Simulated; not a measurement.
Start from `[SiH3][SiH2]C[TeH]` and change one element to get `[SiH3][SiH2]CS`.

PBE0-D4/def2-TZVP geometries, multiplicity 1. Each molecule was computed in one conformer, which needn't be the lowest.

Elements past krypton have def2 core potentials.

| property | `[SiH3][SiH2]C[TeH]` |
| --- | --- |
| HOMO energy (ωB97M-V/def2-TZVPP) / eV | -8.40 |
| HOMO energy (PBE0/def2-TZVPP) / eV | -6.29 |
| HOMO energy (B3LYP/def2-TZVPP) / eV | -6.07 |
| size of the dipole moment (ωB97M-V/def2-TZVPP) / D | 0.84 |
| LUMO energy (ωB97M-V/def2-TZVPP) / eV | 0.80 |
| LUMO energy (B3LYP/def2-TZVPP) / eV | -1.17 |

Give the same properties after the change, and the shifts. (Best estimate.)

The calculation gave: 
```tsv
property	`[SiH3][SiH2]CS`	shift
HOMO energy (ωB97M-V/def2-TZVPP) / eV	-8.98	-0.58
HOMO energy (PBE0/def2-TZVPP) / eV	-6.80	-0.51
HOMO energy (B3LYP/def2-TZVPP) / eV	-6.57	-0.50
size of the dipole moment (ωB97M-V/def2-TZVPP) / D	0.96	0.12
LUMO energy (ωB97M-V/def2-TZVPP) / eV	1.37	0.57
LUMO energy (B3LYP/def2-TZVPP) / eV	-0.57	0.60
```

With PBE0 the HOMO falls by 0.51 eV and the LUMO rises by 0.57 eV, so the gap widens by about 1.08 eV. PBE moves the HOMO by -0.35 eV and ωB97M-V by -0.58 eV. Dipoles are sizes alone; their direction can turn.

B3LYP here is the variant with VWN-RPA as its local correlation; programs differ in this.

Spin–orbit coupling is left out; it splits and shifts lone-pair levels of the heavy atoms by tenths of an eV.

Positive LUMOs are unbound, so they and the gaps depend on the basis.

Wall times of runs on species here (12 atoms): PBE0-D4/def2-TZVPP single point (2 runs), 2 to 3.9 s each; wB97M-V/def2-TZVPP single point (2 runs), 6.5 to 13 s each; PBE0-D4/def2-TZVP relaxation (2 runs), 14 to 35 s each. They ran on 4 threads of AMD EPYC 7B13 or Intel Xeon Platinum 8581C. The hosts were shared, so the times are rough. The program was a development build.
